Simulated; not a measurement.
U+, 91 electrons, occupied as [Rn] 5f3 7s2.

Calculated with a radial shooting solver on a logarithmic mesh with Libxc functionals: scalar-relativistic Kohn-Sham, PBEsol, spin-polarised, spherical densities, finite nucleus; open shells are filled with parallel spins first (spin-orbit coupling, left out, can overturn this in heavy ions); Fermi nuclear charge, rms radius 5.8571 fm.

Energy parts (hartree):
part                       energy
total                 -27954.4267
kinetic                32825.1457
electron-nucleus      -70700.4211
Hartree                10385.5335
exchange-correlation    -464.6848

Orbitals (lengths in bohr, moments of r in powers of bohr; r(max) is where P^2 peaks):
\begin{tabular}{lrrrr}
orbital & occ. & eigenvalue (hartree) & <r> & r(max) \\ \hline
1s up & 1 & -4258.867 & 0.01366 & 0.008134 \\
1s down & 1 & -4258.867 & 0.01366 & 0.008134 \\
2s up & 1 & -796.6481 & 0.05735 & 0.04833 \\
2s down & 1 & -796.6479 & 0.05735 & 0.04833 \\
2p up & 3 & -662.5249 & 0.05341 & 0.04127 \\
2p down & 3 & -662.5247 & 0.05341 & 0.04127 \\
3s up & 1 & -201.3549 & 0.1479 & 0.1368 \\
3s down & 1 & -201.3455 & 0.1479 & 0.1368 \\
3p up & 3 & -164.0975 & 0.1521 & 0.1395 \\
3p down & 3 & -164.0878 & 0.1521 & 0.1395 \\
3d up & 5 & -131.6257 & 0.1384 & 0.1140 \\
3d down & 5 & -131.6181 & 0.1384 & 0.1140 \\
4s up & 1 & -51.49385 & 0.3204 & 0.3046 \\
4s down & 1 & -51.48732 & 0.3204 & 0.3046 \\
4p up & 3 & -39.31372 & 0.3450 & 0.3254 \\
4p down & 3 & -39.30808 & 0.3450 & 0.3255 \\
4d up & 5 & -27.01315 & 0.3581 & 0.3285 \\
4d down & 5 & -27.00701 & 0.3581 & 0.3286 \\
4f up & 7 & -13.97278 & 0.3547 & 0.2854 \\
4f down & 7 & -13.96338 & 0.3546 & 0.2854 \\
5s up & 1 & -11.66440 & 0.6677 & 0.6334 \\
5s down & 1 & -11.63223 & 0.6668 & 0.6330 \\
5p up & 3 & -7.90032 & 0.7520 & 0.7040 \\
5p down & 3 & -7.85727 & 0.7507 & 0.7032 \\
5d up & 5 & -3.93068 & 0.8845 & 0.7973 \\
5d down & 5 & -3.87543 & 0.8826 & 0.7957 \\
5f up & 3 & -0.41838 & 1.445 & 1.062 \\
5f down & 0 & -0.36023 & 1.481 & 1.061 \\
6s up & 1 & -2.05731 & 1.467 & 1.348 \\
6s down & 1 & -1.99572 & 1.473 & 1.350 \\
6p up & 3 & -1.14511 & 1.799 & 1.607 \\
6p down & 3 & -1.09662 & 1.817 & 1.614 \\
7s up & 1 & -0.37048 & 3.651 & 3.272 \\
7s down & 1 & -0.35992 & 3.714 & 3.328 \\
\end{tabular}

The highest occupied level is 7s down at -9.794 eV. The configuration is held as typed, so some empty levels lie below it. The spin density at the nucleus is 1.22 e/bohr^3 (1s 0.05, 2s -0.78, 3s -5.43, 4s 4.96, 5s -25.38, 6s 17.87, 7s 9.93). Spin moment in Bohr magnetons: 3. Summed over all electrons, <r^2> = 83.58 bohr^2, which gives a Langevin (diamagnetic) susceptibility term of -66.2 x 10^-6 cm^3/mol. For comparison, the ionisation energy in NIST's Atomic Spectra Database is 11.6 eV (measured). In exact Kohn-Sham theory the highest level is minus the ionisation energy, but local and semilocal functionals leave it too shallow, through self-interaction and a potential that decays too fast; potentials with the right tail come closer. The electron density at the nucleus is 6.757e+06 e/bohr^3 (large components only). The density falls to 0.001 e/bohr^3 at r = 4.97 bohr.

Cost: the calculation behind this took 0.27 s of wall time on one thread (processor not recorded).
